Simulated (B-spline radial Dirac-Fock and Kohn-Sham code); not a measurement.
**Mt: M5-N45N45 lines in intermediate coupling**

System: the free meitnerium atom, configuration 1s2 2s2 2p6 3s2 3p6 3d10 4s2 4p6 4d10 4f14 5s2 5p6 5d10 5f14 6s2 6p6 6d7 7s2 (predicted ground configuration).

The run's input, task.json:

```json
{"items": [{
  "Z": 109,
  "q": 0,
  "cfg": [[1, 0, 2], [2, 0, 2], [2, 1, 6], [3, 0, 2], [3, 1, 6], [3, 2, 10], [4, 0, 2], [4, 1, 6], [4, 2, 10], [4, 3, 14], [5, 0, 2], [5, 1, 6], [5, 2, 10], [5, 3, 14], [6, 0, 2], [6, 1, 6], [6, 2, 7], [7, 0, 2]],
  "A": 277,
  "rrms": 6.0196,
  "do": ["binding", "quiet", "double"]
}]}
```

Run with: `python xray_run.py task.json out`

These are calculated numbers from a radial B-spline solver; the model is ΔSCF Dirac-Fock with Breit, self-energy and vacuum polarisation, finite nucleus, configuration average. The two-hole levels come from diagonalising the Coulomb interaction among the jj configurations; intensities are independent-particle Coulomb rates. Kinetic energies are from the vacuum level. Electron correlation is not included. Open outer shells are spectators and are not coupled to the holes.

```csv
kinetic energy (eV),J,leading jj holes (weight),leading LS term (weight),intensity (%)
2677.2,0,N4N4 (1.00),³P0 (0.55),0.1
2692.2,2,N4N4 (1.00),³F2 (0.64),0.5
2791.3,4,N4N5 (1.00),¹G4 (0.83),21.4
2792.2,1,N4N5 (1.00),³P1 (1.00),6.4
2794.7,2,N4N5 (1.00),³P2 (0.51),10.1
2800.8,3,N4N5 (1.00),³F3 (1.00),10.5
2886.0,0,N5N5 (1.00),¹S0 (0.55),5.6
2898.9,2,N5N5 (1.00),¹D2 (0.48),18.8
2904.2,4,N5N5 (1.00),³F4 (0.83),26.6
```

The strongest line, by its leading LS label ³F4, lies at 2904.2 eV. The mean weight of the leading component is 1.00 in jj and 0.71 in LS coupling, so jj labels describe these levels better.
